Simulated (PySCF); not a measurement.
Species: CBr3F.
Geometry (PBE0-D3(BJ)/def2-SVP, Å), atoms numbered from 1 in this order:
```xyz
5
CBr3F angstrom
F      0.2822    0.9714    0.9804
C      0.0343    0.0509    0.0605
Br     1.7212   -0.6447   -0.5843
Br    -0.9508    0.8744   -1.3877
Br    -1.0120   -1.3624    0.8690
```

All values: CAM-B3LYP/def2-SVPD (PySCF, non-relativistic), on one gas-phase PBE0-D3(BJ)/def2-SVP geometry that isn't relaxed in the solvent. The solvent is an IEF-PCM continuum (Bondi radii, 1.10 Å for H, scaled by 1.2), and excitations are vertical TDDFT with non-equilibrium linear response and a frozen core. The model holds no explicit solvent molecules, cavitation or dispersion. Spin–orbit coupling is left out although an atom past zinc is present.

Gas-phase singlets (H = HOMO, L = LUMO):

```json
{"state": "S1", "E (eV)": "4.806", "λ (nm)": "258", "f": "0.000", "leading configurations": "H→L 93%"}
{"state": "S2", "E (eV)": "5.222", "λ (nm)": "237", "f": "0.011", "leading configurations": "H-1→L 88%"}
{"state": "S3", "E (eV)": "5.223", "λ (nm)": "237", "f": "0.011", "leading configurations": "H-2→L 88%"}
{"state": "S4", "E (eV)": "5.815", "λ (nm)": "213", "f": "0.012", "leading configurations": "H-3→L 61%, H→L+2 17%"}
{"state": "S5", "E (eV)": "5.815", "λ (nm)": "213", "f": "0.012", "leading configurations": "H-4→L 61%, H→L+1 18%"}
```

Problem. Give the list for chloroform (ε = 4.711), n² = 2.09.

Solution. 
```
state  E (eV)  λ (nm)      f  leading configurations  change by rank (eV)
   S1   4.851     256  0.000                 H→L 93%               +0.045
   S2   5.259     236  0.015               H-1→L 84%               +0.037
   S3   5.260     236  0.015               H-2→L 84%               +0.037
   S4   5.848     212  0.016    H-3→L 43%, H-4→L 20%               +0.033
   S5   5.848     212  0.016    H-4→L 43%, H-3→L 20%               +0.033
```

Problem. How does the list change in dimethylsulfoxide (ε = 46.83)?

Solution. 
```csv
state,E (eV),λ (nm),f,leading configurations,change by rank (eV)
S1,4.873,254,0.000,H→L 93%,+0.067
S2,5.280,235,0.015,H-1→L 84%,+0.058
S3,5.280,235,0.015,H-2→L 84%,+0.057
S4,5.869,211,0.016,"H-3→L 40%, H-4→L 23%",+0.054
S5,5.869,211,0.016,"H-4→L 40%, H-3→L 23%",+0.054
```

Problem. The ground-state energy changes by -0.066 eV from gas to dimethylsulfoxide. By how much does the total energy of gas-phase S1 change?

Solution. E(S1) = E(S0) + excitation energy, so it changes by -0.066 + 0.067 = +0.001 eV: it isn't lowered at all, while the ground state is. This is the vertical state, with the slow part of the continuum still set for S0.

Problem. How do the frontier levels move from gas to dimethylsulfoxide?

Solution. 
```
orbital  gas (eV)  solvent (eV)  change (eV)
 LUMO+2      0.22          0.38        +0.16
 LUMO+1      0.22          0.38        +0.16
   LUMO     -1.22         -1.07        +0.15
   HOMO     -9.67         -9.61        +0.06
 HOMO-1    -10.08        -10.01        +0.07
 HOMO-2    -10.08        -10.01        +0.07
 HOMO-3    -10.84        -10.77        +0.07
```

The HOMO–LUMO gap goes from 8.45 to 8.54 eV.

Cost: 3 timed runs behind this (TDDFT CAM-B3LYP/def2-SVPD; inputs of 5 atoms) took 48 s to 3.1 min of wall time each, on one thread of Arm Neoverse V1 (where recorded). Some hosts were shared with other jobs.
